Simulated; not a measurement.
The gradient vanishes at this geometry of Sn2(CH3)2.

```xyz
10

Sn    -1.9675     0.0000    -1.5139
Sn    -2.0092     0.0000     1.5965
C      0.2354     0.0000    -1.8010
H      0.8259     0.0000    -0.8878
H      0.4942    -0.8780    -2.4006
H      0.4942     0.8780    -2.4006
C      0.1969     0.0000     1.8362
H      0.4895     0.0000     2.8856
H      0.6203    -0.8793     1.3429
H      0.6203     0.8793     1.3429
```
Charge 0, spin multiplicity 1.

Task: A frequency calculation with B3LYP (VWN5)-D3(BJ)/def2-TZVP with def2 ECPs, restricted follows. What does it show?

Result: Saddle of order 2, 85i, 68i cm⁻¹. Vibrational wavenumbers (cm⁻¹): 85i, 68i, 114, 125, 128, 145 (the lowest ones). The lowest imaginary mode moves mainly H6, H5, H4. Stepping along it and relaxing lowers the energy by 10.1 kcal/mol: the network is kept, and the end is three-dimensional, 9 bonds (2 C with 4 neighbours, 2 Sn with 2 neighbours), SMILES [CH3][Sn]#[Sn][CH3] (that point against this one: Sn–Sn 2.79 against 3.11 Å; C–Sn 2.30 against 2.22 Å; sorted bond angles differing by up to 29°; C–Sn–Sn–C torsions 92° against 0°), and the point group is then C2 (minimum). The finite-difference Hessian keeps the D3 coordination weights fixed. Spin–orbit coupling is left out, which matters for heavy atoms.
